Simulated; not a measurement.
C₂H₁₀AlN (SMILES N.[CH3][AlH][CH3]), singlet, at a GFN2-xTB geometry (such geometries of metal compounds can be far from the true shape); MP2/def2-TZVPD run with an electronic-structure code.

Here is a job for the program.
Input:
```yaml
crystal:
  periodic: [false, false, false]
  atoms:
    - {symbol: Al, position_ang: [-0.35965977, -0.16900647, 0.33181448]}
    - {symbol: H, position_ang: [-1.42857401, -1.31566271, 0.40011592]}
    - {symbol: C, position_ang: [1.31831446, -0.47301281, 1.38029797]}
    - {symbol: H, position_ang: [1.49701134, -1.53758624, 1.57411225]}
    - {symbol: H, position_ang: [1.26986571, -0.00211851, 2.36838485]}
    - {symbol: H, position_ang: [2.23734175, -0.08981703, 0.91999008]}
    - {symbol: C, position_ang: [-1.05830571, 1.65354836, -0.11262082]}
    - {symbol: H, position_ang: [-1.24422325, 2.24744750, 0.78911246]}
    - {symbol: H, position_ang: [-2.02118002, 1.61043430, -0.63590600]}
    - {symbol: H, position_ang: [-0.40075290, 2.27070726, -0.73717882]}
    - {symbol: N, position_ang: [0.29417242, -0.76940404, -1.56426518]}
    - {symbol: H, position_ang: [-0.50339854, -0.73926818, -2.19156844]}
    - {symbol: H, position_ang: [0.60681417, -1.73266851, -1.49416739]}
    - {symbol: H, position_ang: [1.04341332, -0.21176877, -1.96268975]}
basis:
  gaussian:
    orbitals: def2-TZVPD
magnetization: {spin_polarized: false}
correlation: {method: mp2}
```

It wrote (shortened):

```
Functional definition: HF
1725 factors; integrals over basis functions are off by at most 1.3e-3 eV
mean field evaluation 1: about -10281.6061 eV, gradient 4.4e1 eV
mean field evaluation 2: about -10281.6350 eV, gradient 4.4e1 eV
mean field evaluation 4: about -10286.3627 eV, gradient 3.4e0 eV
mean field evaluation 8: about -10286.4131 eV, gradient 2.3e-1 eV
mean field -10286.41334349 eV, -378.0187179918 hartree, gradient 3.1e-6 eV, S^2 0.000000; 0 other end points of the search recorded, 0 dependent functions left out
8 core orbitals not correlated
reference -10286.41334349 eV, -378.0187179918 hartree; 13, 13 occupied and 223, 223 virtual orbitals, 1725 factors
second order -18.12077501 eV of doubles, -0.00000000 eV of singles
Total energy: -10304.53411850 eV, -378.6846441908 hartree
```
